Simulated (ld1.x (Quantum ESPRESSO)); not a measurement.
**Cutoff test, oxygen, ultrasoft**

oxygen (O), ultrasoft, made with ld1.x (Quantum ESPRESSO) 7.5 (PBE, non-relativistic). Core [He], reference 2s2 2p3 (charge +1). Waves: 2s (bound): rcut 0.45, rcutus 0.60 bohr; 2s channel at 2.3 Ry: rcut 0.45, rcutus 0.60 bohr; 2p (bound): rcut 1.95, rcutus 2.15 bohr; 2p channel at 1.65 Ry: rcut 1.95, rcutus 2.15 bohr; 3d channel at 0.05 Ry: rc 1.75 bohr. Local part: the d channel. Core correction: Bessel-smoothed model core inside 0.64 bohr. Augmentation charge: PSQ, inside the norm-conserving radii.

The pseudo-atom Hamiltonian at the reference potential is diagonalised in spherical Bessel functions j_l(qr) that vanish at 20 bohr, with q² up to the cutoff. All-electron valence levels (Ry): 2s -2.9114, 2p -1.7976.

**Question.** How do the lowest levels (Ry) of each channel move with the cutoff, and are there ghosts?

**Answer.**

```tsv
cutoff (Ry)	s #1	s #2	p #1	d #1	d #2	f #1	f #2	Σ f·Δε (mRy)
8	-2.1936	-0.3775	-1.5213	-0.1312	-0.0410	-0.0415	0.0700	2264.6
12	-2.2136	-0.3788	-1.7794	-0.1315	-0.0414	-0.0415	0.0700	1450.2
18	-2.3212	-0.3890	-1.7973	-0.1317	-0.0416	-0.0415	0.0700	1181.5
30	-2.5402	-0.4109	-1.7975	-0.1318	-0.0417	-0.0415	0.0700	742.6
40	-2.7045	-0.4270	-1.7976	-0.1318	-0.0417	-0.0415	0.0700	413.9
50	-2.8001	-0.4363	-1.7976	-0.1318	-0.0417	-0.0415	0.0700	222.8
60	-2.8495	-0.4412	-1.7976	-0.1318	-0.0417	-0.0415	0.0700	123.9
80	-2.8938	-0.4455	-1.7976	-0.1318	-0.0417	-0.0415	0.0700	35.2
110	-2.9099	-0.4472	-1.7976	-0.1318	-0.0417	-0.0415	0.0700	3.1
140	-2.9110	-0.4473	-1.7976	-0.1318	-0.0417	-0.0415	0.0700	0.9
180	-2.9111	-0.4473	-1.7976	-0.1318	-0.0417	-0.0415	0.0700	0.7
400	-2.9114	-0.4473	-1.7976	-0.1318	-0.0417	-0.0415	0.0700	0.0
```

Result: no extra level below or beside the all-electron valence levels (s, p, d, f tested); 10 mRy is reached at 100 Ry and 1 mRy at 140 Ry.

Test run stopped at test 1 of 7 (negative rho).

Cost: the run behind this took 0.45 s (wall time) on one thread (processor not recorded).
